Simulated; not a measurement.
Reaction (formal exchange of groups at a C–C bond): `FC(F)=C(F)C(F)=C(F)F` + `CF` → `FCC(F)=C(F)F` + `FC=C(F)F`

Computed with an electronic-structure code on PBE0-D4/def2-TZVP structures; ΔE is electronic, products minus reactants. CBS: MP2 limit from def2 TZ/QZ plus the TZ coupled-cluster correction, frozen cores. This one scheme is used for every species. Functionals use def2-TZVPP. Each species was taken in one conformer, which may not be the lowest.

CCSD(T)/CBS gives -12.2 kJ/mol.

**Question.** Another level gave -8.9 kJ/mol. Which?
A. HF/def2-TZVPP
B. B2PLYP/def2-TZVPP
C. LC-ωPBE/def2-TZVPP
D. B97M-V/def2-TZVPP

**Answer.** B. B2PLYP -8.9, B97M-V -1.4, LC-ωPBE -13.6, HF/def2-TZVPP -19.0 kJ/mol.

Largest T1 diagnostic among the species: 0.013.

The D4 term adds +3.7 kJ/mol with B3LYP and +2.2 kJ/mol with PBE0; it sums over pairs of atoms, weighted by their polarisabilities, and B3LYP, whose exchange is more repulsive, gets the larger term. From BLYP to BHLYP (50 % exact exchange), in def2-TZVPP and without D4, ΔE moves by −5.0 kJ/mol.

B3LYP here is the variant with VWN-RPA as its local correlation; programs differ in this.

CCSD(T)/CBS has its own doubt, a few kJ/mol and more with outer-core shells, so smaller differences from it don't rank the levels.

Wall-clock times of runs on species here: PBE0-D4/def2-TZVP vibrational analysis (4 runs), 7.5 s to 2.1 min each. They ran on 2 to 4 threads of AMD EPYC 7R13 or Arm Neoverse V2 (where recorded), plus one NVIDIA H100 GPU for one of the runs. Some shared hosts and GPUs; development build.
